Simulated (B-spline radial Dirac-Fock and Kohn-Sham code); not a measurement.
X-ray form factors of polonium in several charge states

Calculated with a radial finite-basis atomic code, using relativistic Hartree-Fock (Dirac-Fock) wave functions, averaged over the configuration.

Configurations: Po⁶²⁺ [Ar] 3d4; Po⁶³⁺ [Ar] 3d3; Po⁶⁵⁺ [Ar] 3d1; Po⁶⁶⁺ [Ne] 3s2 3p6. The first column is f₀ of Po⁶²⁺, the others are differences from it.

| s (Å⁻¹) | Po⁶²⁺ | Δ Po⁶³⁺ | Δ Po⁶⁵⁺ | Δ Po⁶⁶⁺ |
| --- | --- | --- | --- | --- |
| 0 | 22.000 | -1.000 | -3.000 | -4.000 |
| 0.05 | 21.993 | -0.999 | -2.999 | -3.998 |
| 0.1 | 21.973 | -0.998 | -2.994 | -3.992 |
| 0.15 | 21.939 | -0.995 | -2.987 | -3.983 |
| 0.2 | 21.891 | -0.992 | -2.977 | -3.969 |
| 0.25 | 21.830 | -0.988 | -2.963 | -3.952 |
| 0.3 | 21.756 | -0.982 | -2.948 | -3.931 |
| 0.35 | 21.669 | -0.976 | -2.929 | -3.906 |
| 0.4 | 21.570 | -0.968 | -2.907 | -3.878 |
| 0.45 | 21.457 | -0.960 | -2.883 | -3.846 |
| 0.5 | 21.333 | -0.951 | -2.857 | -3.811 |
| 0.6 | 21.049 | -0.930 | -2.796 | -3.731 |
| 0.7 | 20.720 | -0.906 | -2.725 | -3.638 |
| 0.8 | 20.350 | -0.879 | -2.647 | -3.534 |
| 0.9 | 19.942 | -0.850 | -2.560 | -3.420 |
| 1 | 19.501 | -0.818 | -2.467 | -3.297 |
| 1.1 | 19.030 | -0.784 | -2.367 | -3.166 |
| 1.2 | 18.534 | -0.749 | -2.263 | -3.028 |
| 1.4 | 17.484 | -0.675 | -2.045 | -2.739 |
| 1.6 | 16.384 | -0.598 | -1.818 | -2.439 |
